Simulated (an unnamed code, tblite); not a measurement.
Removing and adding an electron: (H2Al-mu-OMe)3 (C₃H₁₅Al₃O₃). The state is a singlet with charge 0. Geometry: PBE-D4/def2-SVP. The unnamed code, gas phase; energy differences of separate SCF runs; the oxidised species was run as a doublet alone; the reduced species was run as a doublet alone.

```xyz
24

Al   -1.2447   -0.1586    1.4104
H    -2.5443    0.5932    1.9674
H    -0.6614   -1.5127    2.0309
O     0.1443    1.0925    1.2793
C    -0.1497    2.5067    1.3680
Al    1.9137    0.5645    0.8814
H     2.7200    1.9093    0.5676
H     2.4304   -0.5529    1.9019
O     1.4347   -0.3521   -0.6956
C     2.1629   -1.5405   -1.0564
Al   -0.1154    0.1555   -1.6239
H    -0.1357    1.7535   -1.6769
H    -0.2273   -0.7834   -2.9197
O    -1.4406   -0.4569   -0.4415
C    -2.4629   -1.3820   -0.8447
H    -1.2118    2.6356    1.6553
H     0.4939    2.9787    2.1367
H     0.0272    2.9904    0.3863
H     3.1855   -1.2751   -1.3973
H     2.2351   -2.2222   -0.1841
H     1.6372   -2.0561   -1.8848
H    -2.2939   -1.6889   -1.8964
H    -3.4635   -0.9089   -0.7604
H    -2.4339   -2.2897   -0.2034
```

The xTB rows come from tblite. B3LYP takes the VWN-RPA correlation. HOMO above LUMO, or a gap near zero within one spin, warns that the state may not be the lowest or that an electron is smeared out.

(1) Estimate orbital energies and vertical ionisation energies and electron affinities at: GFN1-xTB; GFN2-xTB; PBE-D4/def2-TZVP; B3LYP-D4/def2-TZVP; PBE0-D4/def2-TZVP.

Answers

(1) 
```csv
level,−HOMO (eV),vertical IE (eV),−LUMO (eV),vertical EA (eV),HOMO–LUMO gap (eV),IE − EA (eV),remarks
GFN1-xTB,11.13,13.31,4.66,2.60,6.47,10.70,–
GFN2-xTB,10.48,12.65,4.68,2.15,5.80,10.50,–
PBE-D4/def2-TZVP,6.46,8.71,0.78,-0.88,5.68,9.59,"HOMO above zero (-1 doublet), gap within one spin near zero (-1 doublet)"
B3LYP-D4/def2-TZVP,7.55,9.34,0.15,-1.10,7.40,10.44,HOMO above zero (-1 doublet)
PBE0-D4/def2-TZVP,7.73,9.36,-0.03,-1.17,7.77,10.53,HOMO above zero (-1 doublet)
```

   A HOMO above zero means that the electron is unbound at that level or that self-interaction error raises the level; the energy of removing that electron tells which. Raw xTB energy differences between charge states are shifted by several eV; the methods need an empirical correction for them. Sets without diffuse functions give affinities that are too small. A negative affinity means that the extra electron isn't bound; its size then hangs on the basis.

Wall-clock times with 24 atoms in the input: PBE-D4/def2-TZVP single point in the unnamed code (3 runs), 6.5 to 36 s each on 4 threads; B3LYP-D4/def2-TZVP single point in the unnamed code (3 runs), 12 s to 2 min each on 4 threads; PBE0-D4/def2-TZVP single point in the unnamed code (3 runs), 12 s to 2.3 min each on 4 threads. They ran on Arm Neoverse V2. The hosts were shared, so the times are rough. The unnamed code was a development build.
